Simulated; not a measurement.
Results of a calculation; reference values are marked as such.
I3+, configuration [Kr] 4d9 5s2 5p2 4f1 (not the ground configuration). Code: a radial shooting solver on a logarithmic mesh with Libxc functionals. Model: scalar-relativistic Kohn-Sham, OLYP, spin-unpolarised, spherical densities, point nucleus.

Local quantities along the radius. ELF = 1/(1 + alpha^2) is the electron localisation function; alpha = (tau - tau_W)/tau_unif compares the Pauli kinetic energy density with that of the uniform gas; 4 pi r^2 rho is in e/bohr; s = |grad rho|/(2 (3 pi^2)^(1/3) rho^(4/3)) is the reduced gradient. tau is taken from the large components.

| r (bohr) | ELF | alpha | 4 pi r^2 rho | s |
|---|---|---|---|---|
| 0.002243 | 0.999 | 0.02540 | 7.590 | 0.5763 |
| 0.002967 | 0.999 | 0.02780 | 11.78 | 0.5419 |
| 0.003957 | 0.999 | 0.03195 | 18.03 | 0.5222 |
| 0.005278 | 0.998 | 0.03889 | 26.65 | 0.5172 |
| 0.00704 | 0.997 | 0.05094 | 37.61 | 0.5267 |
| 0.00939 | 0.995 | 0.07317 | 49.94 | 0.5521 |
| 0.01252 | 0.986 | 0.1180 | 61.27 | 0.5953 |
| 0.0167 | 0.955 | 0.2180 | 68.12 | 0.6558 |
| 0.02228 | 0.827 | 0.4581 | 67.88 | 0.7168 |
| 0.02948 | 0.523 | 0.9543 | 62.63 | 0.7092 |
| 0.03932 | 0.321 | 1.455 | 60.17 | 0.5240 |
| 0.05244 | 0.437 | 1.135 | 69.11 | 0.3082 |
| 0.06994 | 0.693 | 0.6663 | 84.73 | 0.3069 |
| 0.09328 | 0.738 | 0.5959 | 87.68 | 0.4351 |
| 0.1244 | 0.481 | 1.039 | 71.87 | 0.5185 |
| 0.1659 | 0.334 | 1.414 | 63.27 | 0.3093 |
| 0.2213 | 0.634 | 0.7605 | 73.32 | 0.2358 |
| 0.2928 | 0.762 | 0.5594 | 67.17 | 0.4455 |
| 0.3906 | 0.415 | 1.187 | 36.94 | 0.7100 |
| 0.5209 | 0.247 | 1.746 | 24.20 | 0.2918 |
| 0.6948 | 0.724 | 0.6175 | 27.84 | 0.2852 |
| 0.9267 | 0.678 | 0.6899 | 20.12 | 0.5914 |
| 1.236 | 0.325 | 1.441 | 9.119 | 0.8201 |
| 1.648 | 0.318 | 1.465 | 4.657 | 0.7328 |
| 2.199 | 0.464 | 1.075 | 2.482 | 1.050 |
| 2.909 | 0.150 | 2.383 | 0.8220 | 1.943 |
| 3.88 | 0.008 | 10.95 | 0.1635 | 3.558 |
| 5.175 | 0.001 | 44.51 | 0.02469 | 6.820 |
| 6.902 | 0.000 | 186.7 | 0.002203 | 18.25 |

On this mesh the ELF has minima near r = 0.039, 0.17, 0.45, 1.4 bohr, which separate the shells, and maxima near 0.081 (0.75), 0.29 (0.76), 0.80 (0.75), 2.2 (0.46).

Cost: the run behind this needed 0.19 s (wall time) on one thread (processor not recorded).
